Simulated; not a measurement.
Calculated with an electronic-structure code (gas phase, PBE0-D4/def2-TZVP geometries, no zero-point term in ΔE). CCSD(T)/CBS is the MP2 limit (def2-TZVPP, def2-QZVPP) plus CCSD(T) − MP2 in def2-TZVPP, frozen cores. DFT in def2-TZVPP. B3LYP here is the variant with VWN-RPA as its local correlation; programs differ in this. For Ge outer-core shells are correlated without core-valence functions, which leaves a few kJ/mol of doubt a bond. Scalar relativity is left out up to krypton. Each species was taken in one conformer, which may not be the lowest.

Consider the redistribution: `BC(=C)O[SiH2]F` + `[CH3][GeH]([F])[GeH3]` → `[CH3][GeH]([F])[SiH2]F` + `BC(=C)[O][GeH3]`.

`BC(=C)O[SiH2]F`:

```xyz
12

B     1.106   -0.305    1.028
C     0.212   -0.726   -0.148
C     0.322   -1.958   -0.668
O    -0.710    0.125   -0.696
Si   -1.023    1.667   -0.234
F    -2.174    2.151   -1.217
H     1.019    0.793    1.503
H     1.893   -1.083    1.470
H    -0.293   -2.289   -1.499
H     1.044   -2.646   -0.250
H    -1.548    1.725    1.148
H     0.151    2.544   -0.438
```

`[CH3][GeH]([F])[GeH3]`:

Z-matrix (Å, degrees):
```
C
Ge 1 1.943
H 1 1.090 2 110.1
H 1 1.092 2 110.2 3 -120.1
H 1 1.091 2 109.7 3 120.0
F 2 1.755 1 105.7 3 -61.6
Ge 2 2.427 1 114.7 3 54.4
H 2 1.543 1 111.8 3 -175.1
H 7 1.535 2 110.6 1 -176.1
H 7 1.536 2 109.8 1 -55.3
H 7 1.539 2 109.5 1 63.9
```

`[CH3][GeH]([F])[SiH2]F`:

Cartesian coordinates in Å:
```
C -0.622 1.688 -0.267
Ge 0.455 0.332 0.613
F -0.186 0.190 2.240
Si 0.299 -1.857 -0.347
F -1.211 -2.097 -0.838
H -0.238 1.882 -1.270
H -1.656 1.350 -0.343
H -0.588 2.612 0.311
H 1.919 0.785 0.802
H 0.645 -2.912 0.637
H 1.184 -1.971 -1.536
```

`BC(=C)[O][GeH3]`:

```xyz
12

B     1.461   -0.066   -0.361
C     0.136   -0.770   -0.030
C     0.119   -2.117   -0.018
O    -1.023   -0.117    0.254
Ge   -1.174    1.670    0.281
H     1.555    1.129   -0.386
H     2.423   -0.731   -0.597
H     1.024   -2.664   -0.240
H    -0.784   -2.676    0.210
H    -0.241    2.250    1.354
H    -0.846    2.236   -1.109
H    -2.651    1.858    0.642
```

```json
{"level": "PBE-D4", "ΔE (kJ/mol)": "98.6", "difference from CCSD(T)/CBS": "-11.6"}
{"level": "r2SCAN-D4", "ΔE (kJ/mol)": "108.6", "difference from CCSD(T)/CBS": "-1.6"}
{"level": "PBE0-D4", "ΔE (kJ/mol)": "105.2", "difference from CCSD(T)/CBS": "-5.0"}
{"level": "B3LYP-D4", "ΔE (kJ/mol)": "107.3", "difference from CCSD(T)/CBS": "-2.9"}
{"level": "ωB97X-V", "ΔE (kJ/mol)": "104.5", "difference from CCSD(T)/CBS": "-5.7"}
{"level": "ωB97M-V", "ΔE (kJ/mol)": "110.9", "difference from CCSD(T)/CBS": "0.7"}
{"level": "B2PLYP", "ΔE (kJ/mol)": "108.6", "difference from CCSD(T)/CBS": "-1.6"}
{"level": "PBE", "ΔE (kJ/mol)": "98.9", "difference from CCSD(T)/CBS": "-11.3"}
{"level": "r2SCAN", "ΔE (kJ/mol)": "108.6", "difference from CCSD(T)/CBS": "-1.6"}
{"level": "PBE0", "ΔE (kJ/mol)": "105.5", "difference from CCSD(T)/CBS": "-4.7"}
{"level": "SCS-MP2/def2-TZVPP", "ΔE (kJ/mol)": "107.9", "difference from CCSD(T)/CBS": "-2.3"}
{"level": "CCSD/def2-TZVPP", "ΔE (kJ/mol)": "110.6", "difference from CCSD(T)/CBS": "0.4"}
{"level": "CCSD(T)/def2-TZVPP", "ΔE (kJ/mol)": "108.1", "difference from CCSD(T)/CBS": "-2.1"}
{"level": "HF/def2-QZVPP", "ΔE (kJ/mol)": "114.9", "difference from CCSD(T)/CBS": "4.7"}
{"level": "MP2/def2-QZVPP", "ΔE (kJ/mol)": "112.5", "difference from CCSD(T)/CBS": "2.3"}
{"level": "CCSD/CBS(def2)", "ΔE (kJ/mol)": "112.7", "difference from CCSD(T)/CBS": "2.5"}
{"level": "CCSD(T)/CBS", "ΔE (kJ/mol)": "110.2", "difference from CCSD(T)/CBS": "0"}
```

Largest T1 diagnostic among the species: 0.013.

From PBE to PBE0 (25 % exact exchange), in def2-TZVPP and without D4, ΔE moves by +6.6 kJ/mol.

CCSD(T)/CBS has its own doubt, a few kJ/mol and more with outer-core shells, so smaller differences from it don't rank the levels.

Wall times of runs on species here (11 to 12 atoms): PBE-D4/def2-TZVPP single point (4 runs), 2.5 to 3.9 s each on 2 to 4 threads; r2SCAN-D4/def2-TZVPP single point (4 runs), 4.3 to 8 s each on 2 to 4 threads; B3LYP-D4/def2-TZVPP single point (4 runs), 4.5 to 8.5 s each on 2 to 4 threads; wB97M-V/def2-TZVPP single point (4 runs), 10 to 19 s each on 2 to 4 threads; MP2/def2-QZVPP single point (4 runs), 4.1 to 36 s each on 2 to 4 threads, plus one NVIDIA H100 GPU for 2 of the runs; CCSD(T)/def2-TZVPP single point (4 runs), 4.4 s to 3.8 min each on 2 to 4 threads, plus one NVIDIA H100 GPU for 2 of the runs. They ran on various AMD EPYC, Arm Neoverse and Intel Xeon processors. The hosts and some GPUs were shared with other jobs. The program was a development build.
